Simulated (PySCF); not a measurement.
PySCF input (MN15/def2-TZVPD):

```python
from pyscf import gto, scf, dft

mol = gto.M(
    atom='''
    C     1.40089610   -0.12771822   -0.08619572
    C     0.22142190   -0.01764924   -0.01156384
    O    -1.12368377    0.14763239    0.10582275
    H     2.46176120   -0.23306503   -0.15847468
    H    -1.61110123   -0.55826995    0.59022957
    H    -1.59509782    0.48248062   -0.69177949
    ''',
    basis='def2-tzvpd',
    charge=1,
    spin=0,
    verbose=4,
)

mf = dft.RKS(mol, xc='mn15').density_fit(auxbasis='def2-universal-jkfit')
mf.grids.level = 4
mf.conv_tol = 1e-9
mf.max_cycle = 100
mf.max_memory = 1500
mf.kernel()
if not mf.converged:
    mf = mf.newton()
    mf.kernel(mf.make_rdm1())
mf.analyze()
```

Output:

```
PySCF version 2.14.0

[INPUT] verbose = 4
[INPUT] num. atoms = 6
[INPUT] num. electrons = 22
[INPUT] charge = 1
[INPUT] spin (= nelec alpha-beta = 2S) = 0
[INPUT] symmetry False subgroup None
[INPUT] Mole.unit = angstrom
[INPUT] Symbol           X                Y                Z      unit          X                Y                Z       unit  Magmom
[INPUT]  1 C      1.400896100000  -0.127718220000  -0.086195720000 AA    2.647309957971  -0.241352456917  -0.162886303910 Bohr   0.0
[INPUT]  2 C      0.221421900000  -0.017649240000  -0.011563840000 AA    0.418426748981  -0.033352229907  -0.021852490548 Bohr   0.0
[INPUT]  3 O     -1.123683770000   0.147632390000   0.105822750000 AA   -2.123454575919   0.278984784215   0.199976015248 Bohr   0.0
[INPUT]  4 H      2.461761200000  -0.233065030000  -0.158474680000 AA    4.652054452081  -0.440429075914  -0.299473742878 Bohr   0.0
[INPUT]  5 H     -1.611101230000  -0.558269950000   0.590229570000 AA   -3.044540083650  -1.054977309075   1.115372237920 Bohr   0.0
[INPUT]  6 H     -1.595097820000   0.482480620000  -0.691779490000 AA   -3.014298021691   0.911756232210  -1.307273774691 Bohr   0.0

nuclear repulsion = 64.6233898177459
number of shells = 55
number of NR pGTOs = 192
number of NR cGTOs = 141
basis = def2-tzvpd
ecp = {}

******** <class 'pyscf.df.df_jk.DFRKS'> ********
method = DFRKS
initial guess = minao
damping factor = 0
level_shift factor = 0
DIIS = <class 'pyscf.scf.diis.CDIIS'>
diis_start_cycle = 1
diis_space = 8
diis_damp = 0
SCF conv_tol = 1e-09
SCF conv_tol_grad = None
SCF max_cycles = 100
direct_scf = False
XC library pyscf.dft.libxc version 7.1.2
    S. Lehtola, C. Steigemann, M. J. T. Oliveira, and M. A. L. Marques,  SoftwareX 7, 1–5 (2018)
XC functionals = mn15
    H. S. Yu, X. He, S. L. Li, and D. G. Truhlar,  Chem. Sci. 7, 5032–5051 (2016)
    H. S. Yu, X. He, S. L. Li, and D. G. Truhlar,  Chem. Sci. 7, 5032–5051 (2016)
radial grids:
    Treutler-Ahlrichs [JCP 102, 346 (1995); DOI:10.1063/1.469408] (M4) radial grids

becke partition: Becke, JCP 88, 2547 (1988); DOI:10.1063/1.454033
pruning grids: <function nwchem_prune>
grids dens level: 4
symmetrized grids: False
atomic radii adjust function: <function treutler_atomic_radii_adjust>
small_rho_cutoff = 0
Set gradient conv threshold to 3.16228e-05
Initial guess from minao.
tot grids = 132600
******** <class 'pyscf.df.df.DF'> ********
auxbasis = def2-universal-jkfit
init E= -153.536380901387

WARN: 1 small eigenvectors of overlap matrix removed because of linear dependency between AOs.

[...]
cycle= 10 E= -152.687388751939  delta_E= -3.53e-10  |g|= 5.68e-06  |ddm|= 4.92e-05
  HOMO = -0.555666663484684  LUMO = -0.216207859124914  gap/eV = 9.23714
Extra cycle  E= -152.687388751949  delta_E= -1.02e-11  |g|= 6.59e-06  |ddm|= 1.35e-05
converged SCF energy = -152.687388751949
**** SCF Summaries ****
Total Energy =                        -152.687388751948845
Nuclear Repulsion Energy =              64.623389817745888
One-electron Energy =                 -328.396339517573836
Two-electron Energy =                  111.085560947879117
Two-electron Coulomb Energy =          131.108696227964089
DFT Exchange-Correlation Energy =      -20.023135280084976
HOMO-LUMO gap [eV] =                     9.237144563321344
**** MO energy ****
MO #1   energy= -19.2626545555446  occ= 2
MO #2   energy= -10.3371924745943  occ= 2
MO #3   energy= -10.2865930445753  occ= 2
MO #4   energy= -1.50095449848514  occ= 2
MO #5   energy= -1.05947423616611  occ= 2
MO #6   energy= -0.995412015721609 occ= 2
MO #7   energy= -0.971713375175263 occ= 2
MO #8   energy= -0.819665306988146 occ= 2
MO #9   energy= -0.774294325051539 occ= 2
MO #10  energy= -0.5724438824566   occ= 2
MO #11  energy= -0.555666663484684 occ= 2
MO #12  energy= -0.216207859124914 occ= 0
MO #13  energy= -0.165483439123012 occ= 0
MO #14  energy= -0.133092248101564 occ= 0
MO #15  energy= -0.117544690453432 occ= 0
MO #16  energy= -0.0880400644231969 occ= 0
MO #17  energy= -0.0643306318963605 occ= 0
MO #18  energy= -0.0567113306274279 occ= 0
MO #19  energy= -0.0446560791506933 occ= 0
MO #20  energy= -0.0342838795760311 occ= 0
MO #21  energy= -0.0158973984495137 occ= 0
MO #22  energy= 0.0230739172790698 occ= 0
MO #23  energy= 0.0237684297050816 occ= 0
MO #24  energy= 0.0285690145669309 occ= 0
MO #25  energy= 0.0685826175144499 occ= 0
MO #26  energy= 0.0822101756423733 occ= 0
MO #27  energy= 0.0989073952725833 occ= 0
MO #28  energy= 0.112722207973897  occ= 0
MO #29  energy= 0.115110257056641  occ= 0
MO #30  energy= 0.11745347194669   occ= 0
MO #31  energy= 0.125909258747894  occ= 0
MO #32  energy= 0.140535082702975  occ= 0
MO #33  energy= 0.152497346243887  occ= 0
MO #34  energy= 0.171266546308906  occ= 0
MO #35  energy= 0.176901517174394  occ= 0
MO #36  energy= 0.181499472583354  occ= 0
MO #37  energy= 0.229943386122617  occ= 0
MO #38  energy= 0.230467771709952  occ= 0
MO #39  energy= 0.237984567554889  occ= 0
MO #40  energy= 0.242066236962937  occ= 0
MO #41  energy= 0.255041890559217  occ= 0
MO #42  energy= 0.260623946275105  occ= 0
MO #43  energy= 0.31855836687758   occ= 0
MO #44  energy= 0.327375864753806  occ= 0
MO #45  energy= 0.34616891044571   occ= 0
MO #46  energy= 0.354246981857722  occ= 0
MO #47  energy= 0.369800542992512  occ= 0
MO #48  energy= 0.391140081316053  occ= 0
MO #49  energy= 0.463256631215332  occ= 0
MO #50  energy= 0.466521690215449  occ= 0
MO #51  energy= 0.51119465179378   occ= 0
MO #52  energy= 0.513665999721332  occ= 0
MO #53  energy= 0.51616267632457   occ= 0
MO #54  energy= 0.553187339211441  occ= 0
MO #55  energy= 0.579948136401592  occ= 0
MO #56  energy= 0.589350604521438  occ= 0
MO #57  energy= 0.599025162585177  occ= 0
MO #58  energy= 0.625355619685615  occ= 0
MO #59  energy= 0.645020506114958  occ= 0
MO #60  energy= 0.679720799646132  occ= 0
MO #61  energy= 0.691014487428786  occ= 0
MO #62  energy= 0.739230127596823  occ= 0
MO #63  energy= 0.805768618552129  occ= 0
MO #64  energy= 0.827514664175855  occ= 0
MO #65  energy= 0.850096571098995  occ= 0
MO #66  energy= 0.906527081255675  occ= 0
MO #67  energy= 0.946587841020556  occ= 0
MO #68  energy= 0.960143740516614  occ= 0
MO #69  energy= 1.09075630330816   occ= 0
MO #70  energy= 1.14423919861354   occ= 0
MO #71  energy= 1.25618187210318   occ= 0
MO #72  energy= 1.33388685304017   occ= 0
MO #73  energy= 1.33978243379121   occ= 0
MO #74  energy= 1.36984553972595   occ= 0
MO #75  energy= 1.38873055685663   occ= 0
MO #76  energy= 1.49287310928218   occ= 0
MO #77  energy= 1.51321497897926   occ= 0
MO #78  energy= 1.58007387876952   occ= 0
MO #79  energy= 1.62980793944355   occ= 0
MO #80  energy= 1.6433277975307    occ= 0
MO #81  energy= 1.65688097327198   occ= 0
MO #82  energy= 1.65800530552708   occ= 0
MO #83  energy= 1.71104189350292   occ= 0
MO #84  energy= 1.77645553111469   occ= 0
MO #85  energy= 1.87488454852607   occ= 0
MO #86  energy= 1.96327771166806   occ= 0
MO #87  energy= 2.04032694729923   occ= 0
MO #88  energy= 2.07971602133998   occ= 0
MO #89  energy= 2.124037849074     occ= 0
MO #90  energy= 2.22624532633289   occ= 0
MO #91  energy= 2.23834907948445   occ= 0
MO #92  energy= 2.25301580601565   occ= 0
MO #93  energy= 2.26547597993729   occ= 0
MO #94  energy= 2.34460257485267   occ= 0
MO #95  energy= 2.38312304253365   occ= 0
MO #96  energy= 2.48393240604967   occ= 0
MO #97  energy= 2.50178094238943   occ= 0
MO #98  energy= 2.52796261594495   occ= 0
MO #99  energy= 2.53097380739851   occ= 0
MO #100 energy= 2.59488368326337   occ= 0
MO #101 energy= 2.61942082741591   occ= 0
MO #102 energy= 2.65405853854025   occ= 0
MO #103 energy= 2.68354117351584   occ= 0
MO #104 energy= 2.71045264768975   occ= 0
MO #105 energy= 2.74465324560449   occ= 0
MO #106 energy= 2.78014012122791   occ= 0
MO #107 energy= 2.80389231661017   occ= 0
[...]
```

It need not be the lowest isomer of its formula.
